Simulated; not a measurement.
Results of a calculation; reference values are marked as such.
Lr53+, 50 electrons, occupied as [Kr] 4d10 4f4.

Level of theory: Dirac Kohn-Sham, PBE, spin-unpolarised, spherical densities, point nucleus; open shells are shared between the two j in proportion to 2j + 1 (a radial shooting solver on a logarithmic mesh with Libxc functionals).

Energy parts (Ry):
total: -71674.1548
kinetic: 96481.4642
electron-nucleus: -182720.8727
Hartree: 15536.3996
exchange-correlation: -971.1459

Orbitals (lengths in bohr, moments of r in powers of bohr):
| orbital | occ. | eigenvalue (Ry) | <r> | <r^4> |
|---|---|---|---|---|
| 1s1/2 | 2 | -11499.39 | 0.01138 | 1.034e-07 |
| 2s1/2 | 2 | -2399.706 | 0.04688 | 0.00001315 |
| 2p1/2 | 2 | -2326.420 | 0.03729 | 7.249e-06 |
| 2p3/2 | 4 | -1822.984 | 0.04917 | 0.00001717 |
| 3s1/2 | 2 | -764.3499 | 0.1224 | 0.0004578 |
| 3p1/2 | 2 | -731.8686 | 0.1143 | 0.0003798 |
| 3p3/2 | 4 | -610.8808 | 0.1349 | 0.0006979 |
| 3d3/2 | 4 | -563.3687 | 0.1155 | 0.0004256 |
| 3d5/2 | 6 | -540.6811 | 0.1213 | 0.0005006 |
| 4s1/2 | 2 | -328.2035 | 0.2539 | 0.007478 |
| 4p1/2 | 2 | -313.3808 | 0.2495 | 0.007232 |
| 4p3/2 | 4 | -275.7692 | 0.2825 | 0.01163 |
| 4d3/2 | 4 | -253.8287 | 0.2710 | 0.01050 |
| 4d5/2 | 6 | -246.8569 | 0.2797 | 0.01178 |
| 4f5/2 | 1.71429 | -220.0153 | 0.2531 | 0.008334 |
| 4f7/2 | 2.28571 | -217.8377 | 0.2569 | 0.008769 |

The highest occupied level is 4f7/2 at -2963.8 eV. The density falls to 0.001 e/bohr^3 at r = 0.82 bohr. Summed over all electrons, <r^2> = 2.157 bohr^2, which gives a Langevin (diamagnetic) susceptibility term of -1.71 x 10^-6 cm^3/mol.

The calculation behind this took 0.18 s of wall time on one thread (processor not recorded).
